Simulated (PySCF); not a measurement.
Isomers C9H16O:

A. SMILES CCO[C@H]1C[C@H]2C[C@H](C2)C1
B. SMILES [C@H]12CC[C@@H](O)C[C@H]1CCC2
C. SMILES [C@H]1(O)[C@H](C)CC2(CC1)CC2

Spectrum 1. 1H NMR (400 MHz, computed): δ 3.01 (m, 1H), 2.12 (m, 1H), 1.90 (m, 1H), 1.56 (m, 1H), 1.16 (m, 3H), 1.15 (m, 1H), 1.03 (m, 1H), 0.82 (m, 1H), 0.77 (m, 1H), 0.32 (m, 1H), 0.31 (m, 1H), 0.24 (m, 1H), 0.23 (m, 1H), -0.46 (br s, 1H). 13C{1H} NMR (computed): δ 79.8 (CH), 46.3 (CH2), 45.3 (CH), 40.2 (CH2), 38.1 (CH2), 21.2 (C), 20.6 (CH3), 14.5 (CH2), 14.2 (CH2).

Spectrum 2. 1H NMR (400 MHz, computed): δ 3.56 (m, 1H), 3.54 (q, 2H), 2.24 (m, 1H), 2.21 (m, 1H), 2.20 (m, 2H), 2.20 (m, 2H), 1.97 (m, 2H), 1.82 (m, 1H), 1.28 (t, 3H), 0.86 (m, 1H). 13C{1H} NMR (computed): δ 74.8 (CH), 67.4 (CH2), 41.6 (CH2), 38.9 (CH2), 33.5 (CH), 28.4 (CH2), 18.5 (CH3).

Spectrum 3. 1H NMR (400 MHz, computed): δ 3.68 (m, 1H), 1.89 (m, 1H), 1.87 (m, 1H), 1.85 (m, 1H), 1.78 (m, 1H), 1.77 (m, 1H), 1.76 (m, 1H), 1.76 (m, 1H), 1.70 (m, 1H), 1.68 (m, 1H), 1.54 (m, 1H), 1.49 (m, 1H), 1.48 (m, 1H), 1.38 (m, 1H), 1.02 (m, 1H), 0.53 (br s, 1H). 13C{1H} NMR (computed): δ 75.3 (CH), 42.7 (CH), 41.5 (CH), 37.9 (CH2), 35.5 (CH2), 35.0 (CH2), 28.6 (CH2), 28.0 (CH2), 23.8 (CH2).

No solvent model, no relativistic terms, one computed conformer, equivalent nuclei averaged. GFN2-xTB geometry; σ from GIAO-PBE0/pcSseg-1; PySCF 2.14.

Scale: 1H (σref 31.72), 13C (σref 186.93) against TMS (reference shieldings calculated alike). Where no couplings were computed, multiplicities follow the n + 1 count of equivalent neighbours, and m marks all less simple cases (inequivalent or close neighbours, rings, F or P nearby). Shifts are as computed. Against solution values, carbons near 30 ppm lie about +3 ppm off and those near 130 ppm about +5 ppm. Of 1211 compounds with measured shifts, 218 miss one by over three times the rms of a fit or turn the order of signals round; such compounds aren't used in these exercises. OH and NH positions are gas-phase values without hydrogen bonding to other molecules.

Task: Match each spectrum to its structure.

Result: 1–C, 2–A, 3–B.

- Spectrum 1 (C): 9 13C signals; δC 79.8 is an sp3 CH bonded to O; δC 46.3 is an sp3 CH2 in a ring.
- Spectrum 2 (A): 7 13C signals; δC 74.8 is an sp3 CH bonded to O; δC 67.4 is an sp3 CH2 bonded to O.
- Spectrum 3 (B): 9 13C signals; δC 75.3 is an sp3 CH bonded to O; δC 42.7 is an sp3 CH in a ring.

Time and hardware: 3 timed runs behind this (PBE0/pcSseg-1 NMR shielding; inputs of 26 atoms) took 56 to 83 s of wall time each, on one thread of AMD EPYC 7R43 or Arm Neoverse V2. The hosts were shared with other jobs, which can slow a run.
